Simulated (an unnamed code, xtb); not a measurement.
## Two structures of BGaH6InN

We compare a, a singlet given by its coordinates, with b, a singlet given by its coordinates. Both are isolated molecules in the gas phase, relaxed with PBE0-D3(BJ)/def2-SVP.

a (Å):

```xyz
10

B    -1.1445   -0.4148   -0.2159
Ga    0.0456    1.2262   -0.5139
In    1.1660   -1.8373    0.3803
N     1.7511    0.2286   -0.7518
H    -2.3534   -0.4666   -0.1672
H    -0.6490   -1.2935   -0.9570
H     0.3913    2.7467   -0.2326
H     1.8344   -0.1015   -1.7169
H     2.6356    0.6942   -0.5407
H    -0.6605   -0.5701    0.9497
```

Close contacts (Å): B1–Ga2 2.05, B1–In3 2.78, Ga2–In3 3.38, Ga2–N4 1.99, In3–N4 2.43, B1–H5 1.21, B1–H6 1.25, B1–H10 1.27, Ga2–H7 1.58, In3–H6 2.32, In3–H10 2.29, N4–H8 1.02, N4–H9 1.02.

b (Å):

```yaml
atoms:
  - { symbol: B, position_ang: [1.2687, -0.7433, 1.2312] }
  - { symbol: Ga, position_ang: [-0.6314, -0.7194, 0.1159] }
  - { symbol: In, position_ang: [2.1108, -0.2705, -1.0410] }
  - { symbol: N, position_ang: [0.0499, -1.0031, 2.0901] }
  - { symbol: H, position_ang: [1.8366, 0.3361, 1.3869] }
  - { symbol: H, position_ang: [2.0195, -1.6963, 1.0318] }
  - { symbol: H, position_ang: [-1.2236, -2.1057, -0.3326] }
  - { symbol: H, position_ang: [-1.4681, 0.6121, 0.1423] }
  - { symbol: H, position_ang: [-0.2091, -0.2931, 2.7683] }
  - { symbol: H, position_ang: [-0.0615, -1.9334, 2.4816] }
```

Close contacts (Å): B1–Ga2 2.20, B1–In3 2.47, B1–N4 1.51, Ga2–In3 3.01, Ga2–N4 2.11, B1–H5 1.23, B1–H6 1.23, Ga2–H7 1.57, Ga2–H8 1.57, N4–H9 1.02, N4–H10 1.02.

Energies in hartree; the thermal terms are from PBE0-D3(BJ)/def2-SVP harmonic frequencies (ideal gas, rigid rotor, one conformer each, 400 K, 1 atm) and include the zero-point energy:

|  | a | b |
| --- | --- | --- |
| E, CCSD(T)/def2-SVP | −2195.423736 | −2195.431108 |
| E, MP2/def2-SVP | −2195.366450 | −2195.372663 |
| E, MP2/def2-TZVPP | −2196.002296 | −2196.006296 |
| zero-point energy | 0.061918 | 0.063177 |
| H(400 K) − E | 0.075011 | 0.075957 |
| G(400 K) − E | 0.014371 | 0.015569 |

Correct the CCSD(T) difference for the basis set by the MP2 change, then work out ΔE, ΔE₀, ΔH and ΔG for a → b in kJ/mol (1 Eh = 2625.50 kJ/mol) and the equilibrium ratio [b]/[a].

1. Differences b − a: CCSD(T) −0.007372, MP2 in the small set −0.006213, MP2 in the large set −0.004000 Eh.
2. ΔE = −0.007372 + (−0.004000 − (−0.006213)) = −0.005159 Eh = −13.54 kJ/mol.
3. ΔE₀ = ΔE + ΔZPE = −0.005159 + (+0.001259) Eh = −10.24 kJ/mol.
4. ΔH = ΔE + (+0.000946) Eh = −11.06 kJ/mol.
5. ΔG = ΔE + (+0.001198) Eh = −10.40 kJ/mol, so ΔS = (ΔH − ΔG)/T = −1.7 J/(mol K).
6. kT = 1.2667 mEh, so K = [b]/[a] = exp(−ΔG/kT) = exp(+3.13) ≈ 23.

Structure b is favoured at this temperature. An error of 4 kJ/mol in ΔG would change K by a factor of 3.3. Mirror images and further conformers aren't counted.

Other levels gave ΔE = −20.3 (PBE0-D3(BJ)/def2-SVP); −17.0 (HF/def2-SVP); −16.3 (MP2/def2-SVP); −19.4 (CCSD(T)/def2-SVP) kJ/mol. The correlated steps freeze 15 core orbitals; the filled d shell of Ga and In is correlated, in a basis made for valence electrons. Atoms past krypton carry core potentials in the def2 sets, without spin–orbit terms. Programs: unnamed code.

The unnamed code was a development build.
